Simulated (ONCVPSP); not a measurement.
**How hard is this Nb ONCV potential?**

niobium, optimised norm-conserving Vanderbilt (ONCV), made with ONCVPSP 4.0.1 (LDA (Perdew-Wang 92), scalar-relativistic). Core [Ar] 3d10, reference 4s2 4p6 4d4 5s1. Waves: 4s+5s: rc 1.60 bohr, ncon 4, nbas 7, qcut 8.9 1/bohr, 2 projectors; 4p: rc 1.90 bohr, ncon 4, nbas 7, qcut 6.9 1/bohr, 1 projector; 4d: rc 1.95 bohr, ncon 4, nbas 9, qcut 4.7 1/bohr, 2 projectors, debl 1.9 Ha. Local part: polynomial inside 1.50 bohr (lpopt 5, dvloc0 4 Ha). Core correction: Teter function, parameters optimised by the program.

Task: For each optimised wave give the share of its norm inside rc, the residual kinetic energy above qcut (Ha) and the cutoffs (Ha) for errors of 10, 1, 0.1 and 0.01 mHa per electron.

Result:

```json
{"wave": "4s", "norm inside rc": "0.866", "residual KE": "1.8e-07", "10 mHa": "18.9", "1 mHa": "24.6", "0.1 mHa": "29.0", "0.01 mHa": "32.8"}
{"wave": "5s", "norm inside rc": "0.038", "residual KE": "2.7e-08", "10 mHa": "13.8", "1 mHa": "20.9", "0.1 mHa": "26.5", "0.01 mHa": "31.1"}
{"wave": "4p", "norm inside rc": "0.889", "residual KE": "5.2e-07", "10 mHa": "8.4", "1 mHa": "10.8", "0.1 mHa": "13.1", "0.01 mHa": "18.7"}
{"wave": "4d", "norm inside rc": "0.500", "residual KE": "4.4e-03", "10 mHa": "9.8", "1 mHa": "26.3", "0.1 mHa": "76.0", "0.01 mHa": "88.8"}
{"wave": "d projector 2", "norm inside rc": "0.116", "residual KE": "1.5e-02", "10 mHa": "11.6", "1 mHa": "21.2", "0.1 mHa": "53.6", "0.01 mHa": "90.7"}
```

The occupied waves need 26 Ha and 76 Ha for 1 and 0.1 mHa. 1 of 4 tests not solved or not reliable.

Run time: the ONCVPSP run behind this took 6.3 s on one thread (processor not recorded).
